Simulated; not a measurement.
Stepwise reaction of `N#C[Si](F)(F)Cl` with hydrogen, as a gas-phase model of exchange steps in deposition or etching. ΔE in kJ/mol; ΔG adds harmonic PBE0-D4 terms to CCSD(T)/CBS, at 1 bar.

Isolated molecules relaxed with PBE0-D4/def2-TZVP; ΔE leaves out vibrations. CCSD(T)/CBS adds triple-zeta CCSD(T) − MP2 to the extrapolated MP2 energy (def2 sets, frozen cores). This one scheme is used for every species. Functionals use def2-TZVPP. B3LYP here is the variant with VWN-RPA as its local correlation; programs differ in this.

```tsv
step	reaction	PBE-D4	B3LYP-D4	ωB97M-V	CCSD(T)/CBS	ΔG(600 K)
1	`N#C[Si](F)(F)Cl` + H₂ → `N#C[SiH](F)Cl` + H–F	119.0	126.2	127.0	123.0	119.2
```

(1) Give the row of step 2, `N#C[SiH](F)Cl` + H₂ → `N#C[SiH2]Cl` + H–F. (Best estimate.)

(2) By hand: ΔE of the 2 steps together at CCSD(T)/CBS.

## Answers

(1) Computed: 
```csv
step,reaction,PBE-D4,B3LYP-D4,ωB97M-V,CCSD(T)/CBS,ΔG(600 K)
2,`N#C[SiH](F)Cl` + H₂ → `N#C[SiH2]Cl` + H–F,111.6,119.1,119.5,115.5,112.0
```

(2) (123.0) + (115.5) = 238.5 kJ/mol, or 119.2 kJ/mol a step.

In ΔE each step is lower than the one before. All are uphill at CCSD(T)/CBS. ΔG lies between 112.0 and 119.2 kJ/mol a step. PBE-D4 differs from CCSD(T)/CBS by -4.0 to -3.9 kJ/mol a step. Isolated molecules leave out the surface, adducts and barriers. Largest T1 diagnostic: 0.012.

Wall-clock times of runs on species here (2 to 6 atoms): PBE-D4/def2-TZVPP single point (5 runs), 0.1 to 2.1 s each; B3LYP-D4/def2-TZVPP single point (5 runs), 0.1 to 3.6 s each; PBE0-D4/def2-TZVP relaxation (5 runs), 0.15 to 24 s each; PBE0-D4/def2-TZVP vibrational analysis (5 runs), 0.15 to 75 s each. They ran on 2 to 4 threads of Arm Neoverse V2 (where recorded). Some hosts were shared with other jobs. The program was a development build.
